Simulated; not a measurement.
`[CH3][AlH][SiH2]S` + `[NH2][SbH2]` → `[CH3][AlH][SiH2][SbH2]` + `NS`  (formal exchange of groups at the Si–S bond)

Program: an electronic-structure code. Geometries: PBE0-D4/def2-TZVP. ΔE: electronic, gas phase. CCSD(T)/CBS adds triple-zeta CCSD(T) − MP2 to the extrapolated MP2 energy (def2 sets, frozen cores). This one scheme is used for every species. DFT in def2-TZVPP. B3LYP here is the variant with VWN-RPA as its local correlation; programs differ in this. Elements past krypton have def2 core potentials. For Sb outer-core shells are correlated without core-valence functions, which leaves a few kJ/mol of doubt a bond. One conformer a species, not always the lowest.

Question: Is it downhill or uphill in electronic energy at CCSD(T)/CBS, and by how much? (An estimate is asked.)

Answer: Computed: Uphill: ΔE = +74.5 kJ/mol.

Question: What do these levels give: PBE0-D4, B3LYP-D4, ωB97X-V, ωB97M-V, PBE, PBE0, HF/def2-TZVPP, SCS-MP2/def2-TZVPP, CCSD/def2-TZVPP, MP2/def2-QZVPP, SCS-MP2/def2-QZVPP, HF/CBS(def2)? (Best estimate.)

Answer: The calculation gave: PBE0-D4 61.0, B3LYP-D4 75.0, ωB97X-V 79.2, ωB97M-V 72.8, PBE 61.4, PBE0 65.7, HF/def2-TZVPP 109.0, SCS-MP2/def2-TZVPP 86.6, CCSD/def2-TZVPP 83.2, MP2/def2-QZVPP 77.7, SCS-MP2/def2-QZVPP 85.8, HF/CBS(def2) 110.1 kJ/mol.

Largest T1 diagnostic among the species: 0.014.

In def2-TZVPP, CCSD(T) changes the Hartree–Fock value by −31.2 kJ/mol (the triples alone add −5.4 kJ/mol) and MP2 changes it by −29.7 kJ/mol. The D4 term adds −8.3 kJ/mol with B3LYP and −4.7 kJ/mol with PBE0; it sums over pairs of atoms, weighted by their polarisabilities, and B3LYP, whose exchange is more repulsive, gets the larger term. From PBE to PBE0 (25 % exact exchange), in def2-TZVPP and without D4, ΔE moves by +4.3 kJ/mol.

Wall-clock times of runs on species here (5 to 12 atoms): PBE0-D4/def2-TZVPP single point (4 runs), 0.65 to 4.4 s each; B3LYP-D4/def2-TZVPP single point (4 runs), 0.85 to 7 s each; wB97X-V/def2-TZVPP single point (4 runs), 1.7 to 12 s each; wB97M-V/def2-TZVPP single point (4 runs), 2.4 to 17 s each; PBE0-D4/def2-TZVP relaxation (4 runs), 5.5 to 85 s each; CCSD(T)/def2-TZVPP single point (4 runs), 2.4 s to 4.8 min each. They ran on 2 to 4 threads of various AMD EPYC, Arm Neoverse and Intel Xeon processors. The hosts were shared, and the program was a development build.
